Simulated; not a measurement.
Charge is removed step by step from the 6p level of neutral protactinium, starting from [Rn] 5f2 6d1 7s2. Calculated with a radial shooting solver on a logarithmic mesh with Libxc functionals: scalar-relativistic Kohn-Sham, r2SCAN, spin-unpolarised, spherical densities, finite nucleus; meta-GGA in the generalised Kohn-Sham scheme; Fermi nuclear charge, rms radius 5.6995 fm.

removed (e)	E - E(0) (eV)	eigenvalue (eV)	E minus straight line (eV)
0	0.000	-23.201	0.000
0.125	2.959	-24.205	-0.471
0.25	6.045	-25.242	-0.813
0.375	9.263	-26.309	-1.025
0.5	12.616	-27.401	-1.101
0.625	16.107	-28.518	-1.040
0.75	19.739	-29.655	-0.837
0.875	23.514	-30.812	-0.491
1	27.435	-31.986	0.000

Removing the whole electron costs 27.435 eV by Delta-SCF, against 23.201 eV from minus the eigenvalue at the starting occupation. Slater's transition state (half an electron removed) gives 27.401 eV. Integrating minus the eigenvalue over the occupation (Janak's theorem) gives 27.465 eV. In this scalar-relativistic scheme the density is built from large components alone, so the theorem holds only approximately. The mean slope of the eigenvalue, de/dn, is 8.78 eV per electron.

Time and hardware: 9 timed runs behind this took 0.16 to 0.19 s of wall time each (median 0.18 s), on one thread (processor not recorded).
